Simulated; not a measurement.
`FC1=CO[SiH]1Cl`, charge 0, multiplicity 1.

(1) Give a relaxed structure at PBE0-D4/def2-TZVP. (Best estimate.)

## Answers

(1) Computed: 
Z-matrix (Å, degrees):
```
Si
O 1 1.694
Cl 1 2.028 2 113.6
C 1 2.181 2 39.9 3 -121.1
C 1 1.839 2 77.5 3 -118.2
H 1 1.474 2 113.0 3 123.5
H 4 1.084 1 168.0 2 -21.3
F 5 1.323 1 145.0 2 -176.6
```

Wall times of runs on this molecule (8 atoms): PBE0-D4/def2-TZVP relaxation, 29 s; PBE0-D4/def2-TZVP vibrational analysis, 1.8 min. They ran on 4 threads of AMD EPYC 7B13. The hosts were shared, and the program was a development build.
